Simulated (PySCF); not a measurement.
Ga2(mu-OMe)2(Cl)4 (C2H6Cl4Ga2O2), SMILES [Cl][Ga]([O]C)[Cl].[Cl][Ga]([O]C)[Cl] (of the two monomers; the molecule is their bridged dimer), neutral, multiplicity 1.

Coordinates come from a r2SCAN-D4/def2-SVP optimisation. The isomer is the one that the SMILES or the coordinates give; other isomers of the formula were not compared. Other conformers were not sampled.

The numbers are results of C-PCM-PBE0/def2-SVP (PySCF), not measurements.

The values are the electrostatic part of the solvation free energy, E(continuum) − E(gas) at the gas-phase geometry, in a cavity of scaled van der Waals radii (PySCF's table); cavitation and dispersion terms are not included. A continuum can't describe solvent molecules that bind to the metal. In vacuum the orbital gap is 7.84 eV. The dipole moment in vacuum is 0.00 D.

Computed values in water (ε = 78.36), acetone (ε = 20.49), dichloromethane (ε = 8.93):
| solvent | ε | ΔG(elec) (kcal/mol) | dipole (D) | gap (eV) |
|---|---|---|---|---|
| water | 78.36 | -7.7 | 0.00 | 8.01 |
| acetone | 20.49 | -7.4 | 0.00 | 8.00 |
| dichloromethane | 8.93 | -6.9 | 0.00 | 8.00 |
